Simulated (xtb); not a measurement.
Species: C5H5, SMILES `C1=C[CH+]C=C1` (charge 1, multiplicity 3).

### Question
Give a relaxed geometry from GFN2-xTB run with xtb.

### Answer
Several could match; the one computed here: the end point of this relaxation (other conformers can exist; outside a Z-matrix the atoms follow the SMILES, hydrogens last).
Bond lengths (Å): C1–C2 1.418, C1–C5 1.418, C1–H6 1.077, C2–C3 1.418, C2–H7 1.077, C3–C4 1.418, C3–H8 1.077, C4–C5 1.418, C4–H9 1.077, C5–H10 1.077. Bond angles (°): C2–C1–C5 108.0, C2–C1–H6 126.0, C5–C1–H6 126.0, C1–C2–C3 108.0, C1–C2–H7 126.0, C3–C2–H7 126.0, C2–C3–C4 108.0, C2–C3–H8 126.0, C4–C3–H8 126.0, C3–C4–C5 108.0, C3–C4–H9 126.0, C5–C4–H9 126.0, C1–C5–C4 108.0, C1–C5–H10 126.0, C4–C5–H10 126.0.
